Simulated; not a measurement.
All-electron atom: the rutherfordium ion Rf2+ in [Rn] 5f13 6d0.5 7s2 7p0.5 (fractional occupations, a model configuration).

All-electron calculation, scalar-relativistic Kohn-Sham, PBE, spin-polarised, spherical densities, finite nucleus; open shells are filled with parallel spins first (spin-orbit coupling, left out, can overturn this in heavy ions); Fermi nuclear charge, rms radius 5.95 fm (estimated from 0.836 A^(1/3) + 0.57 fm). Program: a radial shooting solver on a logarithmic mesh with Libxc functionals.

Energy parts (hartree):
total: -38459.3233
kinetic: 48101.7373
electron-nucleus: -99898.9264
Hartree: 13929.3499
exchange-correlation: -591.4842

Orbitals (lengths in bohr, moments of r in powers of bohr):
[
 {"orbital": "1s up", "occ.": "1", "eigenvalue (hartree)": "-5794.370", "<r^4>": "9.865e-08", "<r>": "0.01124"},
 {"orbital": "1s down", "occ.": "1", "eigenvalue (hartree)": "-5794.369", "<r^4>": "9.865e-08", "<r>": "0.01124"},
 {"orbital": "2s up", "occ.": "1", "eigenvalue (hartree)": "-1139.489", "<r^4>": "0.00001262", "<r>": "0.04712"},
 {"orbital": "2s down", "occ.": "1", "eigenvalue (hartree)": "-1139.488", "<r^4>": "0.00001262", "<r>": "0.04712"},
 {"orbital": "2p up", "occ.": "3", "eigenvalue (hartree)": "-898.1526", "<r^4>": "0.00001338", "<r>": "0.04576"},
 {"orbital": "2p down", "occ.": "3", "eigenvalue (hartree)": "-898.1518", "<r^4>": "0.00001338", "<r>": "0.04576"},
 {"orbital": "3s up", "occ.": "1", "eigenvalue (hartree)": "-299.3785", "<r^4>": "0.0004447", "<r>": "0.1222"},
 {"orbital": "3s down", "occ.": "1", "eigenvalue (hartree)": "-299.3715", "<r^4>": "0.0004447", "<r>": "0.1222"},
 {"orbital": "3p up", "occ.": "3", "eigenvalue (hartree)": "-234.1567", "<r^4>": "0.0005948", "<r>": "0.1295"},
 {"orbital": "3p down", "occ.": "3", "eigenvalue (hartree)": "-234.1492", "<r^4>": "0.0005948", "<r>": "0.1295"},
 {"orbital": "3d up", "occ.": "5", "eigenvalue (hartree)": "-188.0738", "<r^4>": "0.0004698", "<r>": "0.1187"},
 {"orbital": "3d down", "occ.": "5", "eigenvalue (hartree)": "-188.0676", "<r^4>": "0.0004697", "<r>": "0.1187"},
 {"orbital": "4s up", "occ.": "1", "eigenvalue (hartree)": "-82.33434", "<r^4>": "0.008481", "<r>": "0.2615"},
 {"orbital": "4s down", "occ.": "1", "eigenvalue (hartree)": "-82.32963", "<r^4>": "0.008481", "<r>": "0.2615"},
 {"orbital": "4p up", "occ.": "3", "eigenvalue (hartree)": "-61.14699", "<r^4>": "0.01274", "<r>": "0.2875"},
 {"orbital": "4p down", "occ.": "3", "eigenvalue (hartree)": "-61.14311", "<r^4>": "0.01274", "<r>": "0.2875"},
 {"orbital": "4d up", "occ.": "5", "eigenvalue (hartree)": "-43.58138", "<r^4>": "0.01556", "<r>": "0.2969"},
 {"orbital": "4d down", "occ.": "5", "eigenvalue (hartree)": "-43.57695", "<r^4>": "0.01555", "<r>": "0.2969"},
 {"orbital": "4f up", "occ.": "7", "eigenvalue (hartree)": "-26.28740", "<r^4>": "0.01511", "<r>": "0.2850"},
 {"orbital": "4f down", "occ.": "7", "eigenvalue (hartree)": "-26.28054", "<r^4>": "0.01510", "<r>": "0.2850"},
 {"orbital": "5s up", "occ.": "1", "eigenvalue (hartree)": "-20.28075", "<r^4>": "0.1322", "<r>": "0.5252"},
 {"orbital": "5s down", "occ.": "1", "eigenvalue (hartree)": "-20.26073", "<r^4>": "0.1321", "<r>": "0.5250"},
 {"orbital": "5p up", "occ.": "3", "eigenvalue (hartree)": "-13.39882", "<r^4>": "0.2299", "<r>": "0.5993"},
 {"orbital": "5p down", "occ.": "3", "eigenvalue (hartree)": "-13.37433", "<r^4>": "0.2297", "<r>": "0.5991"},
 {"orbital": "5d up", "occ.": "5", "eigenvalue (hartree)": "-7.25257", "<r^4>": "0.4249", "<r>": "0.6863"},
 {"orbital": "5d down", "occ.": "5", "eigenvalue (hartree)": "-7.22556", "<r^4>": "0.4247", "<r>": "0.6862"},
 {"orbital": "5f up", "occ.": "7", "eigenvalue (hartree)": "-1.62556", "<r^4>": "1.839", "<r>": "0.9128"},
 {"orbital": "5f down", "occ.": "6", "eigenvalue (hartree)": "-1.59788", "<r^4>": "1.845", "<r>": "0.9132"},
 {"orbital": "6s up", "occ.": "1", "eigenvalue (hartree)": "-3.77774", "<r^4>": "2.850", "<r>": "1.127"},
 {"orbital": "6s down", "occ.": "1", "eigenvalue (hartree)": "-3.75221", "<r^4>": "2.854", "<r>": "1.127"},
 {"orbital": "6p up", "occ.": "3", "eigenvalue (hartree)": "-2.10564", "<r^4>": "7.340", "<r>": "1.410"},
 {"orbital": "6p down", "occ.": "3", "eigenvalue (hartree)": "-2.08199", "<r^4>": "7.342", "<r>": "1.411"},
 {"orbital": "6d up", "occ.": "0.5", "eigenvalue (hartree)": "-0.78921", "<r^4>": "41.41", "<r>": "2.098"},
 {"orbital": "6d down", "occ.": "0", "eigenvalue (hartree)": "-0.76580", "<r^4>": "41.49", "<r>": "2.097"},
 {"orbital": "7s up", "occ.": "1", "eigenvalue (hartree)": "-0.82622", "<r^4>": "97.22", "<r>": "2.723"},
 {"orbital": "7s down", "occ.": "1", "eigenvalue (hartree)": "-0.80159", "<r^4>": "98.28", "<r>": "2.727"},
 {"orbital": "7p up", "occ.": "0.5", "eigenvalue (hartree)": "-0.52069", "<r^4>": "287.9", "<r>": "3.565"},
 {"orbital": "7p down", "occ.": "0", "eigenvalue (hartree)": "-0.49799", "<r^4>": "295.0", "<r>": "3.588"}
]

The highest occupied level is 7p up at -14.169 eV. The configuration is held as typed, so some empty levels lie below it. Spin moment in Bohr magnetons: 2.

Run time: the calculation behind this needed 0.43 s of wall time on one thread (processor not recorded).
